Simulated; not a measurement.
Total energies of V(NEt2)Me3 (C₇H₁₉NV) from the program at PBE-D4/def2-TZVP, gas phase (1 Eh = 27.2114 eV = 2625.5 kJ/mol). The reference geometry is relaxed at PBE-D4/def2-SVP.

```json
{"state": "charge 0 doublet", "geometry": "reference", "energy (Eh)": "-1276.38552"}
{"state": "charge 1 singlet", "geometry": "reference", "energy (Eh)": "-1276.15021"}
{"state": "charge 1 singlet", "geometry": "relaxed at PBE-D4/def2-SVP", "energy (Eh)": "-1276.15694"}
{"state": "charge -1 triplet", "geometry": "reference", "energy (Eh)": "-1276.39399"}
```

(1) Work out the vertical ionisation energy to the singlet.

(2) Work out the vertical electron affinity, to the triplet.

(3) Give the fundamental gap IE − EA, the Mulliken electronegativity (IE + EA)/2 and the hardness (IE − EA)/2.

(4) How much does the charge 1 singlet relax, and what is the adiabatic ionisation energy?

(1) E(charge 1 singlet) − E(charge 0 doublet) = -1276.15021 − (-1276.38552) = 0.23531 Eh = 6.40 eV. For comparison, −ε of the highest occupied level of the spin that leaves is 3.61 eV at this level, 2.79 eV less.

(2) E(charge 0 doublet) − E(charge -1 triplet) = -1276.38552 − (-1276.39399) = 0.00847 Eh = 0.23 eV. The basis lacks diffuse functions, which makes affinities too small.

(3) From the values in Eh: IE − EA = 0.23531 − 0.00847 = 0.22684 Eh = 6.17 eV; (IE + EA)/2 = 3.32 eV; (IE − EA)/2 = 3.09 eV.

(4) Relaxation: -1276.15021 − (-1276.15694) = 0.00673 Eh = 0.18 eV. Adiabatic ionisation energy: 0.22858 Eh = 6.22 eV, without zero-point energy. 

At PBE-D4/def2-TZVP the highest occupied level of the charge -1 triplet lies above zero (up to 2.47 eV). By energy differences its removal costs 0.23 eV (vertical, to the charge 0 doublet, at PBE-D4/def2-TZVP), and other spins of that charge weren't run; self-interaction error and the lack of diffuse functions both raise the level.

Run times: 4 timed runs behind this (PBE-D4/def2-TZVP single point; inputs of 28 atoms) took 11 to 23 s of wall time each, on 6 threads of Intel Xeon at 2.5 GHz. Launch command: `dft run in.yaml --threads 6 --pin off --events-out ev --progress --plain --max-ram 7833MiB`. The hosts were shared, and the program was a development build.
